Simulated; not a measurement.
Results of a calculation; reference values are marked as such.
Species: Rb2+. Configuration: [Ar] 3d10 4s2 4p5 (the NIST ground configuration). Code: a radial shooting solver on a logarithmic mesh with Libxc functionals. Model: Dirac Kohn-Sham, exchange-only B88, spin-unpolarised, spherical densities, finite nucleus; open shells fill j = l - 1/2 first; Fermi nuclear charge, rms radius 4.2036 fm.

Normalised radial functions P(r) = r R(r) (large component), r in bohr:

r           3p3/2   3d3/2    4p3/2
0.003891   0.0085  0.0001   0.0028
0.005067   0.0140  0.0001   0.0046
0.006598   0.0230  0.0003   0.0076
0.008591   0.0373  0.0006   0.0123
0.01119    0.0601  0.0013   0.0198
0.01457    0.0952  0.0027   0.0314
0.01897    0.1480  0.0055   0.0489
0.0245     0.2218  0.0109   0.0732
0.0319     0.3261  0.0218   0.1075
0.04154    0.4591  0.0425   0.1511
0.0541     0.6103  0.0807   0.2003
0.07044    0.7493  0.1476   0.2446
0.09172    0.8193  0.2581   0.2647
0.1194     0.7416  0.4262   0.2335
0.1555     0.4436  0.6563   0.1273
0.2025    -0.0854  0.9293  -0.0545
0.2637    -0.7373  1.1909  -0.2656
0.3433    -1.2879  1.3592  -0.4103
0.4471    -1.5056  1.3574  -0.3827
0.5822    -1.3198  1.1671  -0.1391
0.758     -0.8810  0.8484   0.2537
0.9871    -0.4384  0.5079   0.6390
1.285     -0.1554  0.2414   0.8530
1.674     -0.0364  0.0861   0.8167
2.179     -0.0051  0.0213   0.5897
2.838     -0.0004  0.0033   0.3187
3.695     0.0000  0.0003   0.1233
4.811     0.0000  0.0000   0.0315

3p3/2: eigenvalue -240.27 eV, 1 radial node at r = 0.195 bohr, <r> = 0.522 bohr, 90 % of the charge inside 0.795 bohr. 3d3/2: eigenvalue -123.36 eV, 0 radial nodes, <r> = 0.523 bohr, 90 % of the charge inside 0.852 bohr. 4p3/2: eigenvalue -32.234 eV, 2 radial nodes at r = 0.189, 0.644 bohr, <r> = 1.66 bohr, 90 % of the charge inside 2.48 bohr.

The run behind this took 0.14 s (wall time) on one thread (processor not recorded).
